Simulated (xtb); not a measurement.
Input for xtb:
```
$ xtb mol.xyz --gfn 2 --uhf 1 --opt vtight --json

# file mol.xyz
7

C     -1.09658659    -0.09419312     0.16173608
C      0.33338834     0.28604990    -0.01971359
O      0.71880122     1.43503269    -0.15852954
O      1.15400779    -0.77817284    -0.02173866
H     -1.34449530    -1.15439995     0.21510026
H     -1.84586293     0.69129873     0.08624178
H      2.04827429    -0.43893554    -0.10818714
```

Problem. What does this run give for the total energy at the end of the optimisation, dipole moment?

Solution. 
The total energy at the end of the optimisation is -13.8679 Eh. The dipole moment comes out as 2.04 D.
